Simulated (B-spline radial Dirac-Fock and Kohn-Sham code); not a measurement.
Mt⁴⁺: non-radiative channels of the N6 vacancy

System: the Mt⁴⁺ ion in the configuration [Rn] 5f14 6d5 (predicted ground configuration).

The run's input, task.json:

```json
{"items": [{
  "Z": 109,
  "q": 4,
  "cfg": [[1, 0, 2], [2, 0, 2], [2, 1, 6], [3, 0, 2], [3, 1, 6], [3, 2, 10], [4, 0, 2], [4, 1, 6], [4, 2, 10], [4, 3, 14], [5, 0, 2], [5, 1, 6], [5, 2, 10], [5, 3, 14], [6, 0, 2], [6, 1, 6], [6, 2, 5]],
  "A": 277,
  "rrms": 6.0196,
  "do": ["binding", "quiet", "decay"],
  "holes": ["K", "L1", "L2", "L3", "M1", "M2", "M3", "M4", "M5", "N1", "N2", "N3", "N4", "N5", "N6", "N7"]
}]}
```

Command: `python xray_run.py task.json out`

Level of theory: independent-particle radiative and Coulomb Auger rates from relativistic LDA hole-state orbitals, with Dirac-Fock energies; a radial finite-basis atomic code. Kinetic energies are configuration averages from the vacuum level; the two-hole energies are estimated from single-hole states.

```csv
transition,kinetic energy (eV),width (meV),share (%)
N6-O2O5,1.08,39.6,3.0
N6-O1O6,80.54,103,7.7
N6-O1O7,85.63,27.9,2.1
N6-O3O4,149.8,34.8,2.6
N6-O3O5,177.2,21.2,1.6
N6-O2O6,186.7,94.7,7.1
N6-O2O7,190.9,18.5,1.4
N6-O4O5,330.3,12.5,0.9
N6-O3O6,359.6,139,10.4
N6-O4O6,516.7,125,9.4
N6-O5O6,540.3,190,14.3
N6-O6P1,662.4,19.1,1.4
N6-O6P2,701.6,18.7,1.4
N6-O6O6,724.7,137,10.3
N6-O6O7,729.1,225,16.8
N6-O6P3,738.4,24.4,1.8
```

The listed channels hold 92 % of the non-radiative rate. Summed by principal shells, of 1.34 eV in all: NOO 89.9 %, NOP 10.1 %.

Values without a named source are computed, but for edge energies of neutral atoms, which are taken from tables.
